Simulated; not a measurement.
The plutonium ion Pu75+, 19 electrons, occupied as [Ar] 3d1 (the NIST ground configuration). Method: scalar-relativistic Kohn-Sham, r2SCAN, spin-unpolarised, spherical densities, finite nucleus; meta-GGA in the generalised Kohn-Sham scheme; Fermi nuclear charge, rms radius 5.8948 fm; computed with a radial shooting solver on a logarithmic mesh with Libxc functionals.

Local quantities along the radius. ELF = 1/(1 + alpha^2) is the electron localisation function; alpha = (tau - tau_W)/tau_unif compares the Pauli kinetic energy density with that of the uniform gas. tau is taken from the large components.

```
   r/bohr * ELF (the largest magnitude, 1, reaches the edge; | marks zero)
0.0006627 |                                                      *
0.0008225 |                                                      *
 0.001013 |                                                      *
 0.001257 |                                                      *
  0.00156 |                                                      *
 0.001936 |                                                      *
 0.002384 |                                                      *
 0.002958 |                                                      *
 0.003672 |                                                      *
 0.004557 |                                                      *
  0.00561 |                                                     *
 0.006963 |                                                    *
 0.008642 |                                                 *
  0.01073 |                                          *
  0.01321 |                              *
  0.01639 |                    *
  0.02034 |                  *
  0.02525 |                          *
  0.03108 |                                     *
  0.03858 |                                           *
  0.04788 |                                           *
  0.05942 |                               *
  0.07375 |           *
   0.0908 |            *
   0.1127 |                                  *
   0.1399 |                                              *
   0.1736 |                                             *
   0.2137 |                                    *
   0.2652 |            *
   0.3292 |*
   0.4086 *
```

On this mesh the ELF has minima near r = 0.018, 0.082 bohr, which separate the shells, and maxima near 0.043 (0.82), 0.16 (0.86).

The run behind this took 5.4 s of wall time on one thread of Arm Neoverse N1. The host was shared with other jobs.
